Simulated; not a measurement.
`BS[SiH2]BC` + `CNC` → `CBN(C)C` + `BS[SiH3]`  (cleavage of the B–Si bond)

Calculated with an electronic-structure code (gas phase, PBE0-D4/def2-TZVP geometries, no zero-point term in ΔE). CBS: MP2 limit from def2 TZ/QZ plus the TZ coupled-cluster correction, frozen cores. DFT in def2-TZVPP. B3LYP here is the variant with VWN-RPA as its local correlation; programs differ in this. One conformer a species, not always the lowest.

**Question.** Is it downhill or uphill in electronic energy at CCSD(T)/CBS, and by how much? (An estimate is asked.)

**Answer.** Computed: Downhill: ΔE = -168.1 kJ/mol.

**Question.** What do these levels give: PBE0-D4, B2PLYP, B3LYP, HF/def2-QZVPP, MP2/def2-QZVPP, MP2/CBS(def2)? (Best estimate.)

**Answer.** The calculation gave: PBE0-D4 -160.2, B2PLYP -171.2, B3LYP -167.2, HF/def2-QZVPP -165.5, MP2/def2-QZVPP -175.2, MP2/CBS(def2) -174.0 kJ/mol.

Largest T1 diagnostic among the species: 0.014.

In def2-TZVPP, CCSD(T) changes the Hartree–Fock value by −5.6 kJ/mol (the triples alone add −1.3 kJ/mol) and MP2 changes it by −11.5 kJ/mol.

Wall times of runs on species here: PBE0-D4/def2-TZVP vibrational analysis (3 runs), 67 s to 2.1 min each. They ran on 2 threads of Arm Neoverse V1 (where recorded), plus one NVIDIA H100 GPU for one of the runs. Some shared hosts and GPUs; development build.
